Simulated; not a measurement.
Reaction (redistribution): `[NH2][AlH][SiH2][SiH2]Cl` + `C[S][AlH2]` → `CS[SiH2][AlH][NH2]` + `[AlH2][SiH2]Cl`

Gas-phase electronic energies from the program, PBE0-D4/def2-TZVP geometries. CBS: MP2 limit from def2 TZ/QZ plus the TZ coupled-cluster correction, frozen cores. Each species was taken in one conformer, which may not be the lowest.

```json
{"level": "MP2/def2-TZVPP", "ΔE (kJ/mol)": "81.5"}
{"level": "MP2/def2-QZVPP", "ΔE (kJ/mol)": "81.1"}
```

Question: What does CCSD(T)/CBS give? (An estimate is asked.)

Answer: Computed: +79.5 kJ/mol. The listed levels differ from it by 2.0, 1.6 kJ/mol.

Largest T1 diagnostic among the species: 0.013.

In def2-TZVPP, CCSD(T) changes the Hartree–Fock value by +5.4 kJ/mol (the triples alone add +1.2 kJ/mol) and MP2 changes it by +7.1 kJ/mol.

CCSD(T)/CBS has its own doubt, a few kJ/mol and more with outer-core shells, so smaller differences from it don't rank the levels.

Wall-clock times of runs on species here: CCSD(T)/def2-TZVPP single point (4 runs), 3.2 s to 5.1 min each. They ran on 2 to 4 threads of various AMD EPYC and Arm Neoverse processors, plus one NVIDIA H100 GPU for one of the runs. Shared hosts and GPUs; development build.
